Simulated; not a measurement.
`O[SiH](F)F`. The species carries charge 0 and has multiplicity 1.

Cartesian coordinates in Å:
```
O 0.6943 -0.9455 -0.4946
Si -0.2430 0.2949 -0.0610
F 0.5895 1.3995 0.7111
F -1.3737 -0.1664 0.9479
H 1.1777 -1.4494 0.1617
H -0.8448 0.8670 -1.2650
```

List the harmonic frequencies (cm⁻¹, unscaled) at PBE0-D4/def2-TZVP. (Estimate.)

The program gave: 175, 311, 331, 396, 758, 831, 840, 889, 963, 1006, 2353, 3927.

Is this a minimum?

Yes, all 12 modes are real.

Give the ideal-gas thermochemistry at 298.15 K and 1 bar (rigid rotor, harmonic oscillator; point group Cs, symmetry number 1).

Zero-point energy 76.4 kJ/mol; H(298) − E = 91.8 kJ/mol; entropy 297.2 J/(mol·K), of which translation 164.1, rotation 104.1, vibration 28.9; G(298) − E = 3.2 kJ/mol.

Rotational constants (cm⁻¹)?

0.2398, 0.2285, 0.1356.

Wall-clock times of runs on this molecule (6 atoms): PBE0-D4/def2-TZVP relaxation, 17 s; PBE0-D4/def2-TZVP vibrational analysis, 49 s. They ran on 2 threads (processor not recorded). The program was a development build.
